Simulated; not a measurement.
Cr(mesitylene)(CO)3 (C₁₂H₁₂CrO₃), 28 atoms. Hardware: 2 threads of AMD EPYC 7R13 on a shared host and a share (18 GiB) of an NVIDIA H100 80GB HBM3.

Correlated methods freeze 20 core orbitals; core or outer-core shells of Cr are correlated, in sets that lack core-valence functions. Single mean-field runs in def2-TZVP are fitted with def2-universal-jkfit.

**Question.** How many basis functions does each of these runs have, and roughly what does it cost? B97M-V/def2-TZVP, charge 0 singlet, energy, from earlier orbitals; PBE0-D4/def2-SVP, charge 0 singlet, energy, from earlier orbitals; CCSD(T)/def2-SVP, charge 0 singlet, energy, from earlier orbitals; PBE-D4/def2-TZVP, charge 0 singlet, energy and forces, from earlier orbitals; PBE0-D4/def2-TZVP, charge 0 singlet, energy, from earlier orbitals; PBE-D4/def2-SVP, charge 0 singlet, energy, from earlier orbitals; r2SCAN-D4/def2-SVP, charge 0 singlet, relaxation, 10 steps; r2SCAN-D4/def2-TZVP, charge 0 singlet, energy, from earlier orbitals; MP2/def2-TZVP, charge 0 singlet, energy, from earlier orbitals.

**Answer.** Other jobs shared the machine, so times can vary by a factor of up to 3.

| run | functions | fitting or Cholesky vectors | wall time | peak host memory (GiB) |
| --- | --- | --- | --- | --- |
| PBE-D4/def2-SVP, charge 0 singlet, energy, from earlier orbitals | 301 | 3418 | 5.5 s | 1 |
| r2SCAN-D4/def2-TZVP, charge 0 singlet, energy, from earlier orbitals | 582 | 1611 | 6 s | 1.1 |
| PBE-D4/def2-TZVP, charge 0 singlet, energy and forces, from earlier orbitals | 582 | 1611 | 6 s | 1 |
| PBE0-D4/def2-TZVP, charge 0 singlet, energy, from earlier orbitals | 582 | 1611 | 7 s | 1 |
| PBE0-D4/def2-SVP, charge 0 singlet, energy, from earlier orbitals | 301 | 3533 | 7.5 s | 1 |
| MP2/def2-TZVP, charge 0 singlet, energy, from earlier orbitals | 582 | 4020 | 9.5 s | 1.2 |
| B97M-V/def2-TZVP, charge 0 singlet, energy, from earlier orbitals | 582 | 1611 | 11 s | 1.2 |
| r2SCAN-D4/def2-SVP, charge 0 singlet, relaxation, 10 steps | 301 | 3418 | 46 s | 1 |
| CCSD(T)/def2-SVP, charge 0 singlet, energy, from earlier orbitals | 301 | 3107 | 49 s | 2.2 |
